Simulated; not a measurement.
W(NMe)2F2 (C₂H₆F₂N₂W). The state is a singlet with charge 0. Geometry PBE0-D4/def2-SVP; atoms count from 1.

```csv
atom,x (Å),y (Å),z (Å)
W1,0.140,-0.688,1.340
N2,0.200,-1.459,-0.219
C3,0.178,-1.628,-1.627
H4,1.140,-2.036,-1.983
H5,-0.614,-2.339,-1.919
H6,-0.006,-0.676,-2.156
N7,-0.109,1.016,1.083
C8,-0.305,2.251,0.415
H9,-1.249,2.721,0.740
H10,0.515,2.951,0.647
H11,-0.347,2.126,-0.682
F12,1.841,-0.891,2.129
F13,-1.386,-1.347,2.230
```

In the def2 sets W takes a core potential; there is no spin–orbit coupling.

Question: Estimate the Mulliken populations from the PBE0/def2-TZVP orbitals of the program.

Answer: 
```json
{"atom": "W1", "charge (e)": "1.36", "d electrons": "3.64"}
{"atom": "N2", "charge (e)": "-0.44", "d electrons": "–"}
{"atom": "C3", "charge (e)": "-0.25", "d electrons": "–"}
{"atom": "H4", "charge (e)": "0.14", "d electrons": "–"}
{"atom": "H5", "charge (e)": "0.14", "d electrons": "–"}
{"atom": "H6", "charge (e)": "0.13", "d electrons": "–"}
{"atom": "N7", "charge (e)": "-0.44", "d electrons": "–"}
{"atom": "C8", "charge (e)": "-0.25", "d electrons": "–"}
{"atom": "H9", "charge (e)": "0.14", "d electrons": "–"}
{"atom": "H10", "charge (e)": "0.14", "d electrons": "–"}
{"atom": "H11", "charge (e)": "0.13", "d electrons": "–"}
{"atom": "F12", "charge (e)": "-0.41", "d electrons": "–"}
{"atom": "F13", "charge (e)": "-0.41", "d electrons": "–"}
```
Mulliken values depend strongly on the basis.

Question: And the Mayer bond orders between heavy atoms (over 0.3)?

Answer: W1–N2 2.08 (1.74 Å); W1–N7 2.08 (1.74 Å); W1–F12 0.91 (1.89 Å); W1–F13 0.91 (1.89 Å); N2–C3 0.93 (1.42 Å); N7–C8 0.93 (1.42 Å).
